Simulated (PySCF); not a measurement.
Al(H)(Cl)2(OH2) (AlCl2H3O), SMILES O.[Cl][AlH][Cl] (of its parts, which are bonded in the computed structure), neutral, multiplicity 1.

The structure is a stationary point at PBE0-D3(BJ)/def2-SVP.

The numbers are results of PBE0-D3(BJ)/def2-SVP (PySCF), not measurements.

Frequencies are harmonic and unscaled.

```csv
mode,ν (cm⁻¹),IR (km/mol),moving atoms (share of kinetic energy)
1,130,0.0,"O 47 %, Cl 26 %, H 19 %"
2,141,7.8,"Cl 67 %, Al 16 %, O 13 %"
3,198,56.3,"Cl 32 %, Al 31 %, O 20 %, H 18 %"
4,260,44.0,H 98 %
5,435,16.1,"Al 41 %, O 29 %, Cl 21 %, H 9 %"
6,455,63.0,"Cl 34 %, Al 31 %, O 31 %"
7,521,69.3,"Al 45 %, Cl 38 %, H 13 %"
8,553,61.6,"H 80 %, Al 10 %, O 8 %"
9,613,476.2,"H 82 %, Al 10 %"
10,615,43.0,H 94 %
11,734,254.1,"H 74 %, Al 18 %"
12,1597,104.4,H 93 %
13,2010,168.2,H 96 %
14,3754,72.9,H 96 %
15,3845,201.9,H 93 %
```
